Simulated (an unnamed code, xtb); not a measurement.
One start, two levels: Cl2H6Si3 (intended: SMILES [SiH3][Si@H](Cl)[SiH2]Cl), torsions set: Cl3-Si2-Si4-Cl5 = 180 deg, H6-Si1-Si2-Cl3 = 0 deg.

```xyz
11

Si     1.4489     1.0560    -0.4631
Si     0.4063    -0.6171     0.5831
Cl     1.2541    -2.4401     0.0007
Si    -1.7543    -0.5918     0.0252
Cl    -2.5998     1.2321     0.6086
H      2.5012     0.5062    -1.3303
H      2.0524     1.9503     0.5358
H      0.4785     1.8051    -1.2749
H      0.5411    -0.4512     2.0378
H     -1.8836    -0.7535    -1.4305
H     -2.4447    -1.6961     0.7075
```
Charge 0, spin multiplicity 1.

With GFN2-xTB as run in xtb the first stationary point (minimum) lies 8.06 kcal/mol below the start; the intended bonds are there; point group C1.

Question: What does PBE0/def2-TZVP, restricted (unnamed code) give from the same start?

Answer: The same connectivity: the first stationary point (minimum) lies 6.17 kcal/mol below the start; the intended bonds are there; point group C1.
Bonds (Å): Si1–Si2 2.343, Si1–H6 1.486, Si1–H7 1.487, Si1–H8 1.486, Si2–Cl3 2.075, Si2–Si4 2.343, Si2–H9 1.488, Si4–Cl5 2.065, Si4–H10 1.484, Si4–H11 1.484; angles (°): Si2–Si1–H6 109.5, Si2–Si1–H7 109.4, Si2–Si1–H8 109.3, H6–Si1–H7 109.6, H6–Si1–H8 109.5, H7–Si1–H8 109.5, Si1–Si2–Cl3 109.0, Si1–Si2–Si4 113.2, Si1–Si2–H9 110.8, Cl3–Si2–Si4 106.7, Cl3–Si2–H9 107.5, Si4–Si2–H9 109.3, Si2–Si4–Cl5 107.8, Si2–Si4–H10 111.1 (the first ones only).  Bonds are judged by distance (1.2 times the sum of covalent radii, 1.32 for bridging hydrogen, 1.5 where pieces are held stiffly; atoms across a flat four-ring of two O, N, S or halogen bridges, and doubly bridged s-block atoms, are not joined).
